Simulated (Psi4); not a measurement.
H₂Al₂Br₄, singlet, at a GFN2-xTB geometry (such geometries of metal compounds can be far from the true shape), with bond 4-1 at 1.6 times its length; B3LYP/pcseg-1 (Psi4 1.11).

The Psi4 input:
```
memory 2 GB

molecule mol {
0 1
Al    1.338832   -0.003249    0.005121
Al   -1.338832    0.003249   -0.005121
H     0.002894    1.187589   -0.003176
Br    2.691214    0.002260    3.297220
Br    2.199759   -0.010831   -2.045915
H    -0.002894   -1.187589    0.003176
Br   -2.199759    0.010831    2.045915
Br   -2.184071   -0.000194   -2.062683
}

set {
  basis pcseg-1
  reference rks
  cholesky_tolerance 1e-3
  scf_type cd
}

energy('b3lyp')
print_variables()
```

Q: Predict the main parts of the log of this Psi4 run.

A: 
```
   => Loading Basis Set <=

    Name: PCSEG-1
    Role: ORBITAL
    Keyword: BASIS

         ---------------------------------------------------------
                                   SCF
               by Justin Turney, Rob Parrish, Andy Simmonett
                          and Daniel G. A. Smith
                              RKS Reference
         ---------------------------------------------------------

  ==> Geometry <==

    Molecular point group: c1
    Full point group: C1

    Geometry (in Angstrom), charge = 0, multiplicity = 1:

       Center              X                  Y                   Z               Mass
    ------------   -----------------  -----------------  -----------------  -----------------
         AL           1.231142887236    -0.003687704087    -0.257026351347    26.981538530000
         AL          -1.446521112764     0.002810295913    -0.267268351347    26.981538530000
         H           -0.104795112764     1.187150295913    -0.265323351347     1.007825032230
         BR           2.583524887236     0.001821295913     3.035072648653    78.918337600000
         BR           2.092069887236    -0.011269704087    -2.308062351347    78.918337600000
         H           -0.110583112764    -1.188027704087    -0.258971351347     1.007825032230
         BR          -2.307448112764     0.010392295913     1.783767648653    78.918337600000
         BR          -2.291760112764    -0.000632704087    -2.324830351347    78.918337600000

  Running in c1 symmetry.

  Rotational constants: A =      0.01136  B =      0.00782  C =      0.00464 [cm^-1]
  Rotational constants: A =    340.59065  B =    234.51937  C =    139.10401 [MHz]
  Nuclear repulsion = 1459.418731341494777

  Charge       = 0
  Multiplicity = 1
  Electrons    = 168
  Nalpha       = 84
  Nbeta        = 84

  ==> Algorithm <==

  SCF Algorithm Type is CD.
  DIIS enabled.
  MOM disabled.
  Fractional occupation disabled.
  Guess Type is SAD.
  Energy threshold   = 1.00e-06
  Density threshold  = 1.00e-06
  Integral threshold = 1.00e-12

  ==> Primary Basis <==

  Basis Set: PCSEG-1
    Blend: PCSEG-1
    Number of shells: 66
    Number of basis functions: 154
    Number of Cartesian functions: 164
    Spherical Harmonics?: true
    Max angular momentum: 2

  ==> DFT Potential <==

   => LibXC <=

    Version 7.1.2
    S. Lehtola, C. Steigemann, M. J. T. Oliveira, and M. A. L. Marques,  SoftwareX 7, 1–5 (2018) (10.1016/j.softx.2017.11.002)

   => Composite Functional: B3LYP <=

    B3LYP Hyb-GGA Exchange-Correlation Functional

    P. J. Stephens, F. J. Devlin, C. F. Chabalowski, and M. J. Frisch,  J. Phys. Chem. 98, 11623 (1994) (10.1021/j100096a001)

    Deriv               =              1
    GGA                 =           TRUE
    Meta                =          FALSE

    Exchange Hybrid     =           TRUE
    MP2 Hybrid          =          FALSE

   => Exchange Functionals <=

    0.0800   Slater exchange
    0.7200         Becke 88

   => Exact (HF) Exchange <=

    0.2000               HF

   => Correlation Functionals <=

    0.1900   Vosko, Wilk & Nusair (VWN5_RPA)
    0.8100   Lee, Yang & Parr

   => LibXC Density Thresholds  <==

    XC_HYB_GGA_XC_B3LYP:  1.00E-15

   => Molecular Quadrature <=

    Radial Scheme          =       TREUTLER
    Pruning Scheme         =           NONE
    Nuclear Scheme         =       TREUTLER

    Blocking Scheme        =         OCTREE
    BS radius alpha        =              1
    Pruning alpha          =              1
    Radial Points          =             75
    Spherical Points       =            302
    Total Points           =         170926
    Total Blocks           =           1433
    Max Points             =            256
    Max Functions          =            115
    Weights Tolerance      =       1.00E-15

  ==> Integral Setup <==

Traceback (most recent call last):
  File "psi4", line 375, in <module>
  File "<string>", line 31, in <module>
  File "site-packages/psi4/driver/driver.py", line 533, in energy
  File "site-packages/psi4/driver/procrouting/proc.py", line 2760, in run_scf
  File "site-packages/psi4/driver/procrouting/proc.py", line 2047, in scf_helper
  File "site-packages/psi4/driver/procrouting/scf_proc/scf_iterator.py", line 82, in scf_compute_energy
  File "site-packages/psi4/driver/procrouting/scf_proc/scf_iterator.py", line 200, in scf_initialize
  File "site-packages/psi4/driver/procrouting/scf_proc/scf_iterator.py", line 128, in initialize_jk

RuntimeError:
Fatal Error: Not enough memory for CD.
The most recent 5 function calls were:

psi::PsiException::PsiException(std::__cxx11::basic_string<char, std::char_traits<char>, std::allocator<char> >, char const*, int)
psi::DiskDFJK::preiterations()

Printing out the relevant lines from the Psithon --> Python processed input file:
    core.IO.set_default_namespace("mol")
    core.set_global_option("BASIS", "pcseg-1")
    core.set_global_option("REFERENCE", "rks")
    core.set_global_option("CHOLESKY_TOLERANCE", 1e-3)
    core.set_global_option("SCF_TYPE", "cd")
--> energy('b3lyp')
    print_variables()

!----------------------------------------------------------------------------------!
!                                                                                  !
! Fatal Error: Not enough memory for CD.                                           !
! The most recent 5 function calls were:                                           !
! psi::PsiException::PsiException(std::__cxx11::basic_string<char,                 !
!     std::char_traits<char>, std::allocator<char> >, char const*, int)            !
! psi::DiskDFJK::preiterations()                                                   !
!                                                                                  !
!----------------------------------------------------------------------------------!
```

The input was rejected before any calculation.
